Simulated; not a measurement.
Neutral niobium, configuration [Kr] 4d4 5s1.

Calculated with a radial shooting solver on a logarithmic mesh with Libxc functionals: Dirac Kohn-Sham, BP86, spin-unpolarised, spherical densities, point nucleus; open shells are shared between the two j in proportion to 2j + 1.

Energy parts (hartree):
part                       energy
total                 -3820.96182
kinetic                3955.26190
electron-nucleus      -9226.52894
Hartree                1570.03979
exchange-correlation   -119.73457

Orbitals (lengths in bohr, moments of r in powers of bohr; r(max) is where P^2 peaks; r(90%) holds 90 % of the orbital's charge):
| orbital | occ. | eigenvalue (hartree) | r(90%) | r(max) |
|---|---|---|---|---|
| 1s1/2 | 2 | -691.0450 | 0.0646 | 0.02349 |
| 2s1/2 | 2 | -96.64541 | 0.244 | 0.1333 |
| 2p1/2 | 2 | -88.69300 | 0.220 | 0.1039 |
| 2p3/2 | 4 | -85.17142 | 0.226 | 0.1076 |
| 3s1/2 | 2 | -16.12931 | 0.655 | 0.3957 |
| 3p1/2 | 2 | -13.13589 | 0.664 | 0.3832 |
| 3p3/2 | 4 | -12.56555 | 0.680 | 0.3924 |
| 3d3/2 | 4 | -7.28040 | 0.691 | 0.3329 |
| 3d5/2 | 6 | -7.17424 | 0.697 | 0.3356 |
| 4s1/2 | 2 | -2.15032 | 1.69 | 1.031 |
| 4p1/2 | 2 | -1.32541 | 1.91 | 1.106 |
| 4p3/2 | 4 | -1.24806 | 1.96 | 1.131 |
| 5s1/2 | 1 | -0.15294 | 5.54 | 3.073 |
| 4d3/2 | 1.6 | -0.12036 | 3.70 | 1.491 |
| 4d5/2 | 2.4 | -0.11468 | 3.77 | 1.506 |

The highest occupied level is 4d5/2 at -3.121 eV. The density falls to 0.001 e/bohr^3 at r = 4.83 bohr.

Timing: the calculation behind this took 0.18 s on one thread (processor not recorded).
